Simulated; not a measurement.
`C[CH](O)[InH][SH]`, relaxed with RKS PBE0-D4/def2-TZVP from a GFN2-xTB geometry. The force threshold is 0.005 eV/Å; the program also tests the step.

Charge 0, multiplicity 1. In: def2 effective core potential.

Start:

```xyz
12

C    -0.645   -0.491    1.462
C    -0.623    0.467    0.289
O    -1.401    0.033   -0.796
In    1.530    0.776   -0.559
S     1.942   -0.470   -2.621
H    -0.256   -1.470    1.171
H    -1.666   -0.619    1.830
H    -0.029   -0.098    2.272
H    -0.999    1.453    0.567
H    -1.339   -0.930   -0.844
H     2.850    1.809    0.094
H     0.636   -0.459   -2.865
```

Task: By how much does the energy fall, and how many steps does the optimiser take? (Best estimate.)

Result: The calculation gave: 0.19 eV, in 17 steps, 2 of them rejected.

Task: Which bonds change most? (Best estimate.)

Result: The calculation gave: C2–In4 from 2.335 to 2.201 Å; In4–H11 from 1.799 to 1.719 Å; In4–S5 from 2.444 to 2.399 Å; S5–H12 from 1.329 to 1.345 Å.

Task: Give the relaxed structure. (Estimate.)

Result: the program gave:
```xyz
12

C    -0.642   -0.393    1.506
C    -0.559    0.377    0.204
O    -1.334   -0.218   -0.821
In    1.503    0.725   -0.482
S     1.737   -0.062   -2.736
H    -0.195   -1.389    1.424
H    -1.688   -0.524    1.806
H    -0.119    0.135    2.308
H    -0.998    1.368    0.346
H    -1.048   -1.129   -0.932
H     2.932    1.369    0.225
H     0.411   -0.259   -2.847
```

Wall-clock time of a run on this molecule (12 atoms): PBE0-D4/def2-TZVP relaxation, 35 s. It ran on one NVIDIA H100 GPU, with 2 threads of AMD EPYC 7R13. The host and GPU were shared, and the program was a development build.
